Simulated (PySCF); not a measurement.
Species: C3H5NO2Si2.
Atom-mapped SMILES: `[N:1]#[C:2][C@@H:3]1[SiH2:4][O:5][SiH2:6][C:7]1=[O:8]`

Structure used (GFN2-xTB), in Å, numbered top down from 1:
```
atom  x, y, z in Å
N1     0.642   -2.180    1.839
C2     0.479   -1.674    0.825
C3     0.272   -1.013   -0.424
Si4    1.421    0.533   -0.486
O5     0.378    1.614    0.158
Si6   -1.200    1.259    0.463
C7    -1.166   -0.472   -0.391
O8    -2.072   -1.049   -0.931
H9     0.387   -1.742   -1.229
H10    1.681    0.899   -1.871
H11    2.554    0.442    0.418
H12   -2.000    2.208   -0.291
H13   -1.382    1.176    1.902
```

NICS is the negative of the GIAO shielding at a point without a nucleus: at the ring centre (0) and 1 Å above and below it (1); zz is the component along the ring normal. Level: GIAO PBE0/pcSseg-1 (PySCF, non-relativistic, gas phase) on the GFN2-xTB geometry, one conformer.

Ring bond lengths (Å), with Mayer bond orders in brackets: C3–Si4 1.927 (0.77), Si4–O5 1.635 (0.94), O5–Si6 1.645 (0.91), Si6–C7 1.930 (0.81), C7–C3 1.536 (0.87).

Problem. Give the NICS values of each ring in ppm.

Solution. 
```json
{"ring": "C3–Si4–O5–Si6–C7", "type": "5-membered ring with O and 2 Si; formal bonds all single", "NICS(0)": "1.3", "NICS(1), two faces": "0.5 / -1.7", "NICS(1)zz, two faces": "2.4 / -4.1", "rms pucker (Å)": "0.14", "centre to ring atoms, mean (Å)": "1.46"}
```

Problem. What do they say, and how far can they be read as aromaticity?

Solution. 
- C3–Si4–O5–Si6–C7: mean NICS(1)zz -0.8 ppm, near zero. C3, Si4, Si6 have four or more neighbours, so the value isn't read as a sign of a π ring current. The two faces differ by 6.5 ppm, so no symmetry operation interchanges them.

Problem. At the second NICS(1) probe listed for ring C3–Si4–O5–Si6–C7, 1 Å off the ring, what do the in-plane components average?

Solution. The isotropic value is a third of the trace: (3 × -1.7 − (-4.1))/2 = -0.5 ppm.

Problem. List the ring angles and the Hirshfeld charges of the ring atoms.

Solution. 
- C3–Si4–O5–Si6–C7: C3 106.0° (-0.113 e), Si4 97.8° (+0.442 e), O5 122.9° (-0.313 e), Si6 95.4° (+0.424 e), C7 110.0° (+0.086 e); sum 532.2° against 540° for a flat convex ring.

Problem. How shielded are the nuclei of the rings and their hydrogens (means over atoms taken as equivalent)?

Solution. 
| atoms | environment | σ isotropic (ppm) | principal values of the symmetric part, first atom (ppm) |
| --- | --- | --- | --- |
| C3 | sp3 carbon bound to silicon | 152.2 | 124.2, 150.7, 181.7 |
| Si4 | oxygen-bound silicon | 357.4 | 324.9, 351.2, 395.9 |
| O5 | siloxane oxygen | 311.8 | 246.3, 336.6, 352.5 |
| Si6 | oxygen-bound silicon | 393.8 | 322.1, 395.2, 464.1 |
| C7 | carbonyl carbon | -47.9 | -142.2, -74.5, 72.9 |
| H9 | methine hydrogen | 28.94 | 25.3, 28.0, 33.5 |
| H10 | Si–H hydrogen | 26.25 | 22.8, 24.2, 31.8 |
| H11 | Si–H hydrogen | 26.05 | 23.3, 24.1, 30.7 |
| H12 | Si–H hydrogen | 26.99 | 23.4, 24.9, 32.7 |
| H13 | Si–H hydrogen | 26.42 | 23.1, 24.8, 31.3 |

The PBE0/pcSseg-1 NMR shielding run behind this (13 atoms in its input) needed 29 s (wall time) on one thread of Arm Neoverse V1, with a peak memory of 0.79 GiB. The host was shared with other jobs, which can slow a run.
